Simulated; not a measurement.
`CCCBO` + `F[SiH](F)[AlH2]` → `OB[SiH](F)[AlH2]` + `CCCF`  (formal exchange of groups at a B–C bond)

Program: an electronic-structure code. Geometries: PBE0-D4/def2-TZVP. ΔE: electronic, gas phase. CCSD(T)/CBS adds triple-zeta CCSD(T) − MP2 to the extrapolated MP2 energy (def2 sets, frozen cores). DFT in def2-TZVPP. B3LYP here is the variant with VWN-RPA as its local correlation; programs differ in this. One conformer a species, not always the lowest.

```tsv
level	ΔE (kcal/mol)	difference from CCSD(T)/CBS
PBE-D4	52.9	-6.7
r2SCAN-D4	56.9	-2.7
PBE0-D4	55.1	-4.5
B3LYP-D4	56.5	-3.1
ωB97X-V	56.6	-3.0
ωB97M-V	58.7	-0.9
B2PLYP	58.5	-1.1
PBE	52.7	-6.9
r2SCAN	56.9	-2.7
PBE0	54.9	-4.7
B3LYP	56.2	-3.4
HF/def2-TZVPP	58.9	-0.7
MP2/def2-TZVPP	62.3	2.7
SCS-MP2/def2-TZVPP	60.7	1.1
CCSD/def2-TZVPP	58.9	-0.7
CCSD(T)/def2-TZVPP	58.5	-1.1
HF/def2-QZVPP	59.7	0.1
MP2/def2-QZVPP	63.2	3.6
SCS-MP2/def2-QZVPP	61.6	2.0
HF/CBS(def2)	59.8	0.2
MP2/CBS(def2)	63.4	3.8
CCSD/CBS(def2)	60.0	0.4
CCSD(T)/CBS	59.6	0
```

Largest T1 diagnostic among the species: 0.014.

From PBE to PBE0 (25 % exact exchange), in def2-TZVPP and without D4, ΔE moves by +2.2 kcal/mol.

CCSD(T)/CBS has its own doubt, a few kJ/mol and more with outer-core shells, so smaller differences from it don't rank the levels.

Wall-clock times of runs on species here (7 to 14 atoms): PBE-D4/def2-TZVPP single point (4 runs), 1.7 to 6.6 s each; PBE0-D4/def2-TZVP vibrational analysis (3 runs), 71 s to 3.3 min each. They ran on 2 to 4 threads of various AMD EPYC, Arm Neoverse and Intel Xeon processors. The hosts were shared with other jobs. The program was a development build.
